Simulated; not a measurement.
Results of a calculation; reference values are marked as such.
Ts, configuration [Rn] 5f14 6d10 7s1.75 7p5 6f0.25 (fractional occupations, a model configuration). Code: a radial shooting solver on a logarithmic mesh with Libxc functionals. Model: Dirac Kohn-Sham, LDA (Slater exchange, Perdew-Wang correlation), spin-unpolarised, spherical densities, point nucleus; open shells fill j = l - 1/2 first. Some entries of the table are withheld. Estimate them.

| orbital | occ. | eigenvalue (eV) | <r> (bohr) |
|---|---|---|---|
| 1s1/2 | 2 | -218966.7 | 0.008834 |
| 2s1/2 | 2 | -45584.28 | 0.03633 |
| 2p1/2 | 2 | -44151.64 | 0.02789 |
| 2p3/2 | 4 | -29985.73 | 0.04239 |
| 3s1/2 | 2 | -12336.61 | 0.09751 |
| 3p1/2 | 2 | -11718.66 | 0.09006 |
| 3p3/2 | 4 | -8260.240 | 0.1160 |
| 3d3/2 | 4 | (1) | 0.09855 |
| 3d5/2 | 6 | (2) | 0.1053 |
| 4s1/2 | 2 | (3) | 0.2097 |
| 4p1/2 | 2 | -3323.812 | 0.2056 |
| 4p3/2 | 4 | -2323.018 | 0.2524 |
| 4d3/2 | 4 | -1920.212 | 0.2432 |
| 4d5/2 | 6 | -1769.469 | 0.2551 |
| 4f5/2 | 6 | -1242.450 | 0.2338 |
| 4f7/2 | 8 | -1197.440 | 0.2393 |
| 5s1/2 | 2 | -991.2570 | 0.4118 |
| 5p1/2 | 2 | -862.2633 | 0.4180 |
| 5p3/2 | 4 | -564.9265 | 0.5075 |
| 5d3/2 | 4 | -391.4906 | 0.5310 |
| 5d5/2 | 6 | -351.5339 | 0.5560 |
| 6s1/2 | 2 | -208.9765 | 0.8183 |
| 6p1/2 | 2 | -160.2340 | (4) |
| 5f5/2 | 6 | -143.8148 | 0.6205 |
| 5f7/2 | 8 | -134.6688 | 0.6350 |
| 6p3/2 | 4 | -90.6412 | (5) |
| 6d3/2 | 4 | -35.8042 | 1.309 |
| 6d5/2 | 6 | -29.5239 | 1.396 |
| 7s1/2 | 1.75 | -26.4183 | 1.863 |
| 7p1/2 | 2 | -14.3928 | 2.188 |
| 7p3/2 | 3 | -6.3607 | 3.075 |
| 7d3/2 | 0 | -0.2551 | 34.63 |
| 7d5/2 | 0 | -0.2541 | 35.17 |
| 6f5/2 | 0.25 | -0.1829 | 39.57 |
| 6f7/2 | 0 | -0.1829 | 39.57 |
| 7f5/2 | 0 | -0.0261 | 54.00 |
| 7f7/2 | 0 | -0.0261 | 54.00 |

Answer. 
(1) 3d3/2 eigenvalue (eV): -7440.393
(2) 3d5/2 eigenvalue (eV): -6893.435
(3) 4s1/2 eigenvalue (eV): -3613.263
(4) 6p1/2 <r> (bohr): 0.8650
(5) 6p3/2 <r> (bohr): 1.081

Time and hardware: the calculation behind this needed 0.36 s of wall time on one thread (processor not recorded).
